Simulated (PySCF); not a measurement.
PySCF job for BeH2Se, SMILES [SeH][BeH], B3LYP/def2-TZVPD. Geometry optimised at PBE0-D3(BJ)/def2-TZVP.

```python
import numpy as np
from pyscf import gto, scf, dft, lo
from pyscf.data import radii
from pyscf.prop.polarizability import rks as pol

mol = gto.M(
    atom='''
    Be   -0.00353820    1.74709524    0.00000000
    H     0.00912287    3.08128643    0.00000000
    Se   -0.04190466   -0.28766608    0.00000000
    H     1.42978845   -0.28902078    0.00000000
    ''',
    basis='def2-TZVPD',
    charge=0,
    spin=0,
    symmetry=True,
    max_memory=1600,
    verbose=4,
)
mf = dft.RKS(mol, xc='b3lyp').density_fit(auxbasis='def2-universal-jkfit')
mf.grids.level = 3
mf.conv_tol = 1e-10
mf.max_cycle = 100
mf.kernel()
mf.analyze()

# [left out here: the lines that compute and print the populations, bond orders and multipoles]
```

Program output:

```
PySCF version 2.14.0

[INPUT] verbose = 4
[INPUT] num. atoms = 4
[INPUT] num. electrons = 40
[INPUT] charge = 0
[INPUT] spin (= nelec alpha-beta = 2S) = 0
[INPUT] symmetry True subgroup None
[INPUT] Mole.unit = angstrom
[INPUT] Symbol           X                Y                Z      unit          X                Y                Z       unit  Magmom
[INPUT]  1 Be    -0.003538200000   1.747095240000   0.000000000000 AA   -0.006686228974   3.301531517131   0.000000000000 Bohr   0.0
[INPUT]  2 H      0.009122870000   3.081286430000   0.000000000000 AA    0.017239725770   5.822787464039   0.000000000000 Bohr   0.0
[INPUT]  3 Se    -0.041904660000  -0.287666080000   0.000000000000 AA   -0.079188330743  -0.543610106527   0.000000000000 Bohr   0.0
[INPUT]  4 H      1.429788450000  -0.289020780000   0.000000000000 AA    2.701908586566  -0.546170118508   0.000000000000 Bohr   0.0

nuclear repulsion = 55.5095367618529
point group symmetry = Cs
symmetry origin: [ 3.77945224e-09 -5.19674694e-09  0.00000000e+00]
symmetry axis x: [1.00000000e+00 5.17912272e-10 0.00000000e+00]
symmetry axis y: [-5.17912272e-10  1.00000000e+00  0.00000000e+00]
symmetry axis z: [0. 0. 1.]
num. orbitals of irrep A' = 68
num. orbitals of irrep A" = 29
number of shells = 39
number of NR pGTOs = 165
number of NR cGTOs = 97
basis = def2-TZVPD
ecp = {}


[settings echo left out]
init E= -2416.68766886556
HOMO (A") = -0.288184595447913  LUMO (A') = -0.0709031158642128  gap/eV = 5.91253
cycle= 1 E= -2417.55578252915  delta_E= -0.868  |g|= 0.307  |ddm|= 1.77
HOMO (A") = -0.241432470764865  LUMO (A') = -0.0458659757595656  gap/eV = 5.32164
cycle= 2 E= -2417.56282862837  delta_E= -0.00705  |g|= 0.185  |ddm|= 0.425
HOMO (A") = -0.266613967080699  LUMO (A') = -0.0454600820745537  gap/eV = 6.01790
cycle= 3 E= -2417.56924129375  delta_E= -0.00641  |g|= 0.0493  |ddm|= 0.191
HOMO (A") = -0.262689459224875  LUMO (A') = -0.0472165477627584  gap/eV = 5.86332
cycle= 4 E= -2417.56997756343  delta_E= -0.000736  |g|= 0.00762  |ddm|= 0.049
HOMO (A") = -0.263918840696379  LUMO (A') = -0.0473587789984116  gap/eV = 5.89290
cycle= 5 E= -2417.56998803482  delta_E= -1.05e-05  |g|= 0.00222  |ddm|= 0.00809
HOMO (A") = -0.263603488140421  LUMO (A') = -0.0472615383033359  gap/eV = 5.88696
cycle= 6 E= -2417.56998915902  delta_E= -1.12e-06  |g|= 0.000415  |ddm|= 0.00242
HOMO (A") = -0.26365695485739  LUMO (A') = -0.0472348927277251  gap/eV = 5.88914
cycle= 7 E= -2417.56998921976  delta_E= -6.07e-08  |g|= 8.9e-05  |ddm|= 0.000601
HOMO (A") = -0.263658230671274  LUMO (A') = -0.0472449765176011  gap/eV = 5.88890
cycle= 8 E= -2417.56998922275  delta_E= -2.99e-09  |g|= 2.36e-05  |ddm|= 0.000118
HOMO (A") = -0.263653748329384  LUMO (A') = -0.0472426750795893  gap/eV = 5.88885
cycle= 9 E= -2417.56998922293  delta_E= -1.84e-10  |g|= 1.83e-06  |ddm|= 2.69e-05
HOMO (A") = -0.263654220724838  LUMO (A') = -0.0472427096515826  gap/eV = 5.88886
cycle= 10 E= -2417.56998922293  delta_E= -3.64e-12  |g|= 2.28e-07  |ddm|= 2.92e-06
HOMO (A") = -0.263654211878565  LUMO (A') = -0.0472426872447018  gap/eV = 5.88886
Extra cycle  E= -2417.56998922294  delta_E= -1.05e-11  |g|= 1.31e-07  |ddm|= 5.55e-07
converged SCF energy = -2417.56998922294
**** SCF Summaries ****
Total Energy =                       -2417.569989222944059
Nuclear Repulsion Energy =              55.509536761852864
One-electron Energy =                -3474.747289993223148
Two-electron Energy =                 1001.667764008426389
Two-electron Coulomb Energy =         1092.469919193163378
DFT Exchange-Correlation Energy =      -90.802155184737032
HOMO-LUMO gap [eV] =                     5.888857535988795
Wave-function symmetry = A'
occupancy for each irrep:     A'   A"
                              15    5
**** MO energy ****
MO #1 (A' #1), energy= -453.890151862208 occ= 2
MO #2 (A' #2), energy= -58.0760348895351 occ= 2
MO #3 (A' #3), energy= -52.1287222354642 occ= 2
MO #4 (A' #4), energy= -52.1270446739014 occ= 2
MO #5 (A" #1), energy= -52.1263902653682 occ= 2
MO #6 (A' #5), energy= -7.81401775128649 occ= 2
MO #7 (A' #6), energy= -5.75899089220792 occ= 2
MO #8 (A' #7), energy= -5.7533561305928 occ= 2
MO #9 (A" #2), energy= -5.75082575785929 occ= 2
MO #10 (A' #8), energy= -4.06131575146453 occ= 2
MO #11 (A' #9), energy= -2.11211851641066 occ= 2
MO #12 (A' #10), energy= -2.11023405304784 occ= 2
MO #13 (A" #3), energy= -2.10801363282742 occ= 2
MO #14 (A' #11), energy= -2.10366156459454 occ= 2
MO #15 (A" #4), energy= -2.10355479586805 occ= 2
MO #16 (A' #12), energy= -0.703254158247671 occ= 2
MO #17 (A' #13), energy= -0.398925530567978 occ= 2
MO #18 (A' #14), energy= -0.349599016346686 occ= 2
MO #19 (A' #15), energy= -0.31484552378256 occ= 2
MO #20 (A" #5), energy= -0.263654211878565 occ= 2
MO #21 (A' #16), energy= -0.0472426872447018 occ= 0
MO #22 (A" #6), energy= -0.0279179664366804 occ= 0
MO #23 (A' #17), energy= -0.0224954916344711 occ= 0
MO #24 (A' #18), energy= 0.0140883556225759 occ= 0
MO #25 (A' #19), energy= 0.0259762199151539 occ= 0
MO #26 (A' #20), energy= 0.0308794374182208 occ= 0
MO #27 (A" #7), energy= 0.0357339890825941 occ= 0
MO #28 (A' #21), energy= 0.041014709018139 occ= 0
MO #29 (A' #22), energy= 0.0680417570558465 occ= 0
MO #30 (A" #8), energy= 0.0708229688478941 occ= 0
MO #31 (A' #23), energy= 0.0791346160729223 occ= 0
MO #32 (A" #9), energy= 0.0882925482907968 occ= 0
MO #33 (A' #24), energy= 0.122594639148774 occ= 0
MO #34 (A' #25), energy= 0.139114791274853 occ= 0
MO #35 (A" #10), energy= 0.150612369960786 occ= 0
MO #36 (A' #26), energy= 0.155582430518006 occ= 0
MO #37 (A' #27), energy= 0.182702606624071 occ= 0
MO #38 (A' #28), energy= 0.19332172467847 occ= 0
MO #39 (A' #29), energy= 0.200232343677301 occ= 0
MO #40 (A" #11), energy= 0.22876549079399 occ= 0
MO #41 (A' #30), energy= 0.241630338209766 occ= 0
MO #42 (A" #12), energy= 0.259757341506804 occ= 0
MO #43 (A' #31), energy= 0.263035192897939 occ= 0
MO #44 (A' #32), energy= 0.282072095143564 occ= 0
MO #45 (A" #13), energy= 0.292877124192024 occ= 0
MO #46 (A' #33), energy= 0.293282572891033 occ= 0
MO #47 (A' #34), energy= 0.304821973200895 occ= 0
MO #48 (A" #14), energy= 0.366173736978209 occ= 0
MO #49 (A" #15), energy= 0.382060380036203 occ= 0
MO #50 (A' #35), energy= 0.389348965288316 occ= 0
MO #51 (A' #36), energy= 0.403378497677509 occ= 0
MO #52 (A" #16), energy= 0.406162568790054 occ= 0
MO #53 (A" #17), energy= 0.41132436440369 occ= 0
MO #54 (A' #37), energy= 0.43611526221872 occ= 0
MO #55 (A' #38), energy= 0.472035075692709 occ= 0
MO #56 (A' #39), energy= 0.47876239004571 occ= 0
MO #57 (A' #40), energy= 0.515445937458134 occ= 0
MO #58 (A' #41), energy= 0.585045053423637 occ= 0
MO #59 (A' #42), energy= 0.61208173135401 occ= 0
MO #60 (A" #18), energy= 0.648176193222867 occ= 0
MO #61 (A' #43), energy= 0.662581353615843 occ= 0
MO #62 (A' #44), energy= 0.697954176978115 occ= 0
MO #63 (A' #45), energy= 0.910678403059566 occ= 0
MO #64 (A' #46), energy= 0.935950856924345 occ= 0
MO #65 (A" #19), energy= 1.22124500981008 occ= 0
MO #66 (A' #47), energy= 1.25695281547772 occ= 0
MO #67 (A" #20), energy= 1.29193871592519 occ= 0
MO #68 (A' #48), energy= 1.29615220569774 occ= 0
MO #69 (A" #21), energy= 1.30056655348387 occ= 0
MO #70 (A' #49), energy= 1.3104374129935 occ= 0
MO #71 (A" #22), energy= 1.35040132451261 occ= 0
MO #72 (A' #50), energy= 1.36356522581277 occ= 0
MO #73 (A' #51), energy= 1.43718688027723 occ= 0
MO #74 (A" #23), energy= 1.47124246733635 occ= 0
MO #75 (A' #52), energy= 1.50544032179667 occ= 0
MO #76 (A" #24), energy= 1.54268767644648 occ= 0
MO #77 (A' #53), energy= 1.58071898099455 occ= 0
MO #78 (A' #54), energy= 1.6563045164415 occ= 0
MO #79 (A' #55), energy= 1.85141898761323 occ= 0
MO #80 (A" #25), energy= 1.86140417457046 occ= 0
MO #81 (A' #56), energy= 1.88881054367351 occ= 0
MO #82 (A" #26), energy= 1.93169906198792 occ= 0
MO #83 (A' #57), energy= 1.97580858826419 occ= 0
MO #84 (A' #58), energy= 2.17911859000979 occ= 0
MO #85 (A' #59), energy= 2.54031333447503 occ= 0
MO #86 (A' #60), energy= 2.83821255516402 occ= 0
MO #87 (A' #61), energy= 2.9050554853826 occ= 0
MO #88 (A" #27), energy= 3.55155991671639 occ= 0
MO #89 (A' #62), energy= 3.57717765833688 occ= 0
MO #90 (A" #28), energy= 3.58480415153785 occ= 0
MO #91 (A' #63), energy= 3.60811521421182 occ= 0
MO #92 (A' #64), energy= 3.75165741269143 occ= 0
MO #93 (A" #29), energy= 5.26525791138562 occ= 0
MO #94 (A' #65), energy= 5.28397369953608 occ= 0
MO #95 (A' #66), energy= 6.08754296513828 occ= 0
MO #96 (A' #67), energy= 6.81376965004568 occ= 0
MO #97 (A' #68), energy= 7.86968186061606 occ= 0
 ** Mulliken pop on meta-lowdin orthogonal AOs  **
 ** Mulliken pop  **
pop of  0 Be 1s           1.99978
pop of  0 Be 2s           0.77668
pop of  0 Be 3s           0.00647
pop of  0 Be 4s           0.00015
pop of  0 Be 5s           0.00021
pop of  0 Be 2px          0.00365
pop of  0 Be 2py          0.05275
pop of  0 Be 2pz          0.03805
pop of  0 Be 3px          0.00306
pop of  0 Be 3py          0.02675
pop of  0 Be 3pz          0.00383
pop of  0 Be 4px          0.00004
pop of  0 Be 4py          0.00142
pop of  0 Be 4pz          0.00001
pop of  0 Be 5px          0.00013
pop of  0 Be 5py          0.01429
pop of  0 Be 5pz          0.00069
pop of  0 Be 3dxy         0.00041
pop of  0 Be 3dyz         0.00131
pop of  0 Be 3dz^2        0.00078
pop of  0 Be 3dxz         0.00001
pop of  0 Be 3dx2-y2      0.00148
pop of  1 H 1s            1.44382
pop of  1 H 2s            0.00344
pop of  1 H 3s            0.00494
pop of  1 H 2px           0.00029
pop of  1 H 2py           0.00897
pop of  1 H 2pz           0.00274
pop of  1 H 3px           0.00035
pop of  1 H 3py           0.00362
pop of  1 H 3pz           0.00345
pop of  2 Se 1s           1.99997
pop of  2 Se 2s           1.99961
pop of  2 Se 3s           1.99869
pop of  2 Se 4s           1.81561
pop of  2 Se 5s           0.00604
pop of  2 Se 6s           0.00223
pop of  2 Se 7s           0.00170
pop of  2 Se 2px          1.99998
pop of  2 Se 2py          1.99998
pop of  2 Se 2pz          1.99998
pop of  2 Se 3px          1.99975
pop of  2 Se 3py          1.99979
pop of  2 Se 3pz          1.99981
pop of  2 Se 4px          1.17081
pop of  2 Se 4py          1.67479
pop of  2 Se 4pz          1.92837
pop of  2 Se 5px          0.00586
pop of  2 Se 5py          0.00246
pop of  2 Se 5pz          0.00333
pop of  2 Se 6px          0.00028
pop of  2 Se 6py          0.00406
pop of  2 Se 6pz          0.00012
pop of  2 Se 7px          0.00010
pop of  2 Se 7py          0.00046
pop of  2 Se 7pz          0.00040
pop of  2 Se 3dxy         1.99984
pop of  2 Se 3dyz         1.99987
pop of  2 Se 3dz^2        1.99986
pop of  2 Se 3dxz         1.99987
pop of  2 Se 3dx2-y2      1.99976
pop of  2 Se 4dxy         0.00342
pop of  2 Se 4dyz         0.00858
pop of  2 Se 4dz^2        0.00734
pop of  2 Se 4dxz         0.00111
pop of  2 Se 4dx2-y2      0.01755
pop of  2 Se 5dxy         0.00080
pop of  2 Se 5dyz         0.00367
pop of  2 Se 5dz^2        0.00024
pop of  2 Se 5dxz         0.00008
pop of  2 Se 5dx2-y2      0.00062
pop of  2 Se 6dxy         0.00010
pop of  2 Se 6dyz         0.00081
pop of  2 Se 6dz^2        0.00068
pop of  2 Se 6dxz         0.00000
pop of  2 Se 6dx2-y2      0.00170
pop of  2 Se 7dxy         0.00001
pop of  2 Se 7dyz         0.00002
pop of  2 Se 7dz^2        0.00012
pop of  2 Se 7dxz         0.00000
pop of  2 Se 7dx2-y2      0.00056
pop of  2 Se 4f-3         0.00130
pop of  2 Se 4f-2         0.00000
pop of  2 Se 4f-1         0.00170
pop of  2 Se 4f+0         0.00097
pop of  2 Se 4f+1         0.00054
pop of  2 Se 4f+2         0.00016
pop of  2 Se 4f+3         0.00012
pop of  3 H 1s            0.91523
pop of  3 H 2s            0.00603
pop of  3 H 3s            0.00081
pop of  3 H 2px           0.00268
pop of  3 H 2py           0.00125
pop of  3 H 2pz           0.00219
pop of  3 H 3px           0.00125
pop of  3 H 3py           0.00081
pop of  3 H 3pz           0.00057
 [note: PySCF takes these on meta-Lowdin orbitals]
 ** Mulliken atomic charges  **
charge of    0Be =      1.06805
charge of    1H =     -0.47163
charge of    2Se =     -0.66560
charge of    3H =      0.06919
Dipole moment(X, Y, Z, Debye):  0.42468,  0.05601,  0.00000
Mulliken charges [-0.1045  0.1071 -0.1304  0.1279] spin [0. 0. 0. 0.]
lowdin charges [ 0.0497 -0.1273  0.3393 -0.2616] spin [0. 0. 0. 0.]
meta_lowdin charges [ 1.068  -0.4716 -0.6656  0.0692] spin [0. 0. 0. 0.]
IAO charges [ 1.2546 -0.5543 -0.7582  0.058 ] spin [0. 0. 0. 0.]
bond order Be1-H2: Mayer 0.896, Wiberg (Lowdin) 0.927
bond order Be1-Se3: Mayer 1.438, Wiberg (Lowdin) 1.614
bond order H2-Se3: Mayer 0.087, Wiberg (Lowdin) 0.195
bond order Be1-H4: Mayer 0.034, Wiberg (Lowdin) 0.239
bond order Se3-H4: Mayer 0.940, Wiberg (Lowdin) 1.506
dipole / D [0.4247 0.056  0.    ] traceless quadrupole (Buckingham) / D A [[ 5.7088 -0.8422  0.    ]
 [-0.8422 -5.1419  0.    ]
 [ 0.      0.     -0.5669]]
ESP charges [ 0.4537 -0.2593 -0.2926  0.0982]
Isotropic polarizability 47.4956955502
Polarizability anisotropy 13.1914849944
```

Self-consistency was reached.
